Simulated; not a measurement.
Reactions of `Fc1ccc(F)cc1`.

Computed with an electronic-structure code on PBE0-D4/def2-TZVP structures; ΔE is electronic, products minus reactants. CCSD(T)/CBS is the MP2 limit (def2-TZVPP, def2-QZVPP) plus CCSD(T) − MP2 in def2-TZVPP, frozen cores. This one scheme is used for every species, atoms too. Functionals use def2-TZVPP. Open shells (•) are unrestricted, without spin–orbit coupling. Spin–orbit coupling would lower the free atoms: a little for C, F.

| reaction | CCSD(T)/def2-SVP (kJ/mol) | revPBE-D4 (kJ/mol) | B2PLYP (kJ/mol) | CCSD(T)/CBS(def2) (kJ/mol) |
| --- | --- | --- | --- | --- |
| `Fc1ccc(F)cc1` → 6 C• + 2 F• + 4 H• | 5569 | 5893 | 5763 | 5778 |
| `Fc1ccc(F)cc1` → `Fc1cccc(F)c1` | -3 | -3 | -3 | -3 |
| `Fc1ccc(F)cc1` + CH₄ → `Cc1ccc(F)cc1` + H–F | -26 | -30 | -27 | -43 |
| `Fc1ccc(F)cc1` → `Fc1ccccc1F` | 13 | 12 | 13 | 13 |
| `Fc1ccc(F)cc1` + H₂ → `Fc1ccccc1` + H–F | -85 | -81 | -93 | -103 |

Largest T1 diagnostic: 0.012, for `Fc1cccc(F)c1`.

Wall times of runs on species here: PBE0-D4/def2-TZVP vibrational analysis (8 runs), 0.15 s to 4.7 min each. They ran on 2 to 4 threads of AMD EPYC 7R13 or Intel Xeon (where recorded), plus one NVIDIA H100 GPU for 4 of the runs. Some shared hosts and GPUs; development build.
